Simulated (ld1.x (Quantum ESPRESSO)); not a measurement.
## Sb (Z = 51) ultrasoft: all-electron and pseudo phase curves

- Element: antimony (Sb)
- Generator: ld1.x (Quantum ESPRESSO) 7.5
- Type: ultrasoft
- Functional: PBE
- Relativity: fully relativistic
- Frozen core: [Ar] 3d10
- Valence charge: 23
- Reference configuration: 4s2 4p6 4d10 5s2 5p3
- Partial waves: 4s (bound): rcut 1.15, rcutus 1.20 bohr; 5s (bound): rcut 1.15, rcutus 1.20 bohr; 4p (bound): rcut 1.25, rcutus 1.40 bohr; 5p (bound): rcut 1.25, rcutus 1.40 bohr; 4d (bound): rcut 1.20, rcutus 1.40 bohr; 4d channel at -1.9 Ry: rcut 1.20, rcutus 1.40 bohr
- Local potential: all-electron potential smoothed inside 1.15 bohr (lloc = -1)
- Core correction: Bessel-smoothed model core inside 0.95 bohr
- Augmentation charge: PSQ, inside the norm-conserving radii

Open shells are filled in proportion to 2j + 1 (rel_dist='average').

The phase is arctan(r·u′/u) with u = r·R(r), unwrapped; energies in Ry, scanned from -13 to 5 Ry. A pole is an energy at which the radial function vanishes at the test radius. The pseudo phase is shifted by a multiple of π to meet the all-electron one at the reference energy, and phase errors are pseudo minus all-electron; the curves can meet again beyond the range given. Levels narrower than the energy grid can be missing from the lists of poles.

For each channel, where are the poles, and over which energies does the pseudopotential scatter like the atom?

```csv
channel,radius (bohr),reference energy (Ry),"poles, all-electron","poles, pseudo",unbroken range about the reference energy with phases within 0.05 rad,phase error 1 Ry above the reference energy (rad)
s,1.55,-0.94,-10.55,"-10.56, 3.25",below 0.4,-0.017
p1/2,1.55,-0.39,-7.35,-7.35,the whole range,-0.000
p3/2,1.55,-0.34,-6.60,-6.60,the whole range,-0.000
d3/2,1.55,-2.52,-1.17,-1.17,the whole range,-0.000
d5/2,1.55,-2.42,-1.02,-1.02,the whole range,-0.000
```

The ghost test of this file was not conclusive. Its overlap operator is not positive definite in a basis up to 400 Ry (lowest eigenvalue p1/2 -0.12, p3/2 -0.08), so the file is unfit for use: the generalised eigenproblem breaks down once the basis is large enough, and its test numbers describe a broken file.

Phases in the d3/2 channel:

```csv
E (Ry),all-electron,pseudo
-13.00,1.379,1.378
-12.52,1.374,1.374
-12.04,1.369,1.369
-11.56,1.364,1.364
-11.08,1.358,1.358
-10.60,1.352,1.352
-10.12,1.345,1.345
-9.64,1.337,1.337
-9.16,1.329,1.329
-8.68,1.319,1.319
-8.20,1.307,1.307
-7.72,1.294,1.294
-7.24,1.278,1.278
-6.76,1.259,1.259
-6.28,1.235,1.235
-5.80,1.204,1.204
-5.32,1.161,1.161
-4.84,1.097,1.097
-4.36,0.991,0.991
-3.88,0.784,0.784
-3.40,0.286,0.286
-2.92,-0.628,-0.628
-2.44,-1.178,-1.178
-1.96,-1.405,-1.405
-1.48,-1.521,-1.521
-1.00,-1.593,-1.593
-0.52,-1.643,-1.643
-0.04,-1.683,-1.683
0.44,-1.717,-1.717
0.92,-1.747,-1.748
1.40,-1.777,-1.777
1.88,-1.807,-1.807
2.36,-1.839,-1.839
2.84,-1.874,-1.875
3.32,-1.914,-1.915
3.80,-1.962,-1.964
4.28,-2.020,-2.024
4.76,-2.095,-2.101
```

The run behind this took 1.7 s of wall time on one thread (processor not recorded).
